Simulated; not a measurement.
Pm V, configuration [Xe] 4f2 5d1 (not the ground configuration). Calculated with a radial shooting solver on a logarithmic mesh with Libxc functionals: scalar-relativistic Kohn-Sham, r2SCAN, spin-polarised, spherical densities, finite nucleus; open shells are filled with parallel spins first (spin-orbit coupling, left out, can overturn this in heavy ions); meta-GGA in the generalised Kohn-Sham scheme; Fermi nuclear charge, rms radius 4.962 fm.

Local quantities along the radius. ELF = 1/(1 + alpha^2) is the electron localisation function; alpha = (tau - tau_W)/tau_unif compares the Pauli kinetic energy density with that of the uniform gas (summed over spins); 4 pi r^2 rho is in e/bohr; r v_xc is r times the local exchange-correlation potential of spin up (hartree bohr, multiplicative part alone). tau is taken from the large components.

r (bohr)	ELF	alpha	4 pi r^2 rho	r v_xc
0.001925	0.999	0.02632	9.788	-0.1698
0.002568	0.999	0.02904	15.15	-0.2050
0.003398	0.999	0.03344	22.60	-0.2476
0.004532	0.998	0.04095	32.94	-0.3007
0.005996	0.997	0.05351	45.48	-0.3612
0.007997	0.994	0.07715	59.73	-0.4317
0.01058	0.985	0.1228	72.28	-0.5071
0.01411	0.951	0.2259	80.02	-0.5913
0.01867	0.826	0.4597	79.85	-0.6568
0.02491	0.520	0.9609	73.95	-0.5847
0.03295	0.327	1.433	71.57	-0.6466
0.0436	0.431	1.149	81.73	-0.7564
0.05816	0.682	0.6828	100.7	-0.9913
0.07695	0.735	0.6001	106.2	-1.083
0.1026	0.498	1.004	89.59	-1.028
0.1358	0.341	1.390	79.46	-0.9715
0.1811	0.622	0.7795	91.57	-1.394
0.2396	0.749	0.5790	84.63	-1.450
0.3196	0.369	1.309	47.82	-1.079
0.4229	0.295	1.546	36.03	-1.179
0.564	0.740	0.5929	42.15	-1.633
0.7463	0.607	0.8046	28.41	-1.466
0.9954	0.269	1.650	13.76	-1.176
1.317	0.585	0.8423	10.01	-1.292
1.743	0.739	0.5942	5.993	-1.246
2.324	0.401	1.222	1.783	-0.7496
3.075	0.046	4.548	0.2674	-0.4226
4.102	0.002	22.57	0.01891	-0.2179
5.427	0.000	167.7	0.0006177	-0.06718

On this mesh the ELF has minima near r = 0.033, 0.14, 0.37, 1.00 bohr, which separate the shells, and maxima near 0.067 (0.74), 0.24 (0.75), 0.56 (0.74), 1.7 (0.74).

The run behind this took 0.29 s of wall time on one thread (processor not recorded).
